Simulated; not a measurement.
Reactions of BrGaH4OSi, SMILES `O[SiH2][GaH][Br]`.

Gas-phase electronic energies from the program, PBE0-D4/def2-TZVP geometries. CCSD(T)/CBS adds triple-zeta CCSD(T) − MP2 to the extrapolated MP2 energy (def2 sets, frozen cores). This one scheme is used for every species, atoms too. For atomizations the MP2-based limit and the directly extrapolated one differ by several kJ/mol either way, and by 10 to 25 for some Ge, Se and Sn compounds, so smaller differences from it don't rank the levels. No spin–orbit coupling; open shells (•) take unrestricted orbitals. Spin–orbit coupling would lower the free atoms: a little for O, Si; clearly for Br, Ga. Bonds to Br, Ga, Ge, Se are less sure, by a few kJ/mol each and by 10 to 20 or more in all where they break to atoms, as the def2 sets lack core-valence functions. Scalar relativity is left out up to krypton. Each species was taken in one conformer, which may not be the lowest.

Q: Order these by ΔE at CCSD(T)/CBS, lowest first. (Estimate.)
A. `O[SiH2][GaH][Br]` → Br• + Ga• + 4 H• + O• + Si•
B. `O[SiH2][GaH][Br]` + `CO[SiH](O)Cl` → `C[O][GaH][Br]` + `O[SiH2][SiH](O)Cl`
C. `O[SiH2][GaH][Br]` + `[OH][GeH2][OH]` → `O[SiH2][O][GeH2][OH]` + `[GaH2][Br]`
D. `O[SiH2][GaH][Br]` + `[NH2][GeH2][OH]` → `O[SiH2][NH][GeH2][OH]` + `[GaH2][Br]`
E. `O[SiH2][GaH][Br]` + `C[SiH2]Cl` → `C[SiH](Cl)[SiH2]O` + `[GaH2][Br]`
F. `O[SiH2][GaH][Br]` + `CNC` → `C[N](C)[GaH][Br]` + `O[SiH3]`
G. `O[SiH2][GaH][Br]` + `F[SiH2][SeH]` → `[F][GaH][Br]` + `O[SiH2][SiH2][SeH]`

A: C (-28.0 kcal/mol), D (-18.0 kcal/mol), F (-10.9 kcal/mol), E (+5.4 kcal/mol), G (+14.7 kcal/mol), B (+19.0 kcal/mol), A (+569.0 kcal/mol).

Largest T1 diagnostic: 0.013, for Ga•.

Wall-clock times of runs on species here (4 to 12 atoms): PBE0-D4/def2-TZVP relaxation (17 runs), 6 to 85 s each on 2 to 4 threads, plus one NVIDIA H100 GPU for 4 of the runs; PBE0-D4/def2-TZVP vibrational analysis (10 runs), 22 s to 2 min each on 2 to 4 threads. They ran on various AMD EPYC, Arm Neoverse and Intel Xeon processors (where recorded). Some hosts and some GPUs were shared with other jobs. The program was a development build.
